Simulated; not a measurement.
Values are calculated unless marked as measured or tabulated.
All-electron atom: neutral roentgenium in [Rn] 5f14 6d10 7s1 (a chosen configuration; the ground configuration is not known). Code: a radial shooting solver on a logarithmic mesh with Libxc functionals. Model: Dirac Kohn-Sham, LDA (Slater exchange, VWN5 correlation), spin-unpolarised, spherical densities, finite nucleus; Fermi nuclear charge, rms radius 6.05 fm (estimated from 0.836 A^(1/3) + 0.57 fm).

Normalised radial functions P(r) = r R(r) (large component), r in bohr:

```
   r/bohr * 6d3/2 (the largest magnitude, 0.828, reaches the edge; | marks zero)
0.0005334                             *
0.0007464                             *
 0.001045                             *
 0.001473                             *
 0.002062                             *
 0.002885                             *
 0.004037                             *
 0.005649                             *
 0.007905                             *
  0.01115                             *
   0.0156                             |*
  0.02184                             | *
  0.03056                             |  *
  0.04276                             |    *
  0.05983                             |      *
  0.08372                             |     *
   0.1181                             *
   0.1653                     *       |
   0.2313                     *       |
   0.3236                             |  *
   0.4528                             |            *
   0.6337                             |     *
   0.8939               *             |
    1.251  *                          |
     1.75    *                        |
    2.449             *               |
    3.427                      *      |
    4.796                           * |
    6.765                             *
    9.467                             *
    13.25                             *
    18.54                             *
```

6d3/2: eigenvalue -8.435 eV, 3 radial nodes at r = 0.117, 0.299, 0.706 bohr, <r> = 1.76 bohr, 90 % of the charge inside 2.70 bohr.

Timing: the run behind this took 0.31 s of wall time on one thread of Arm Neoverse N1. The host was shared, so the time is rough.
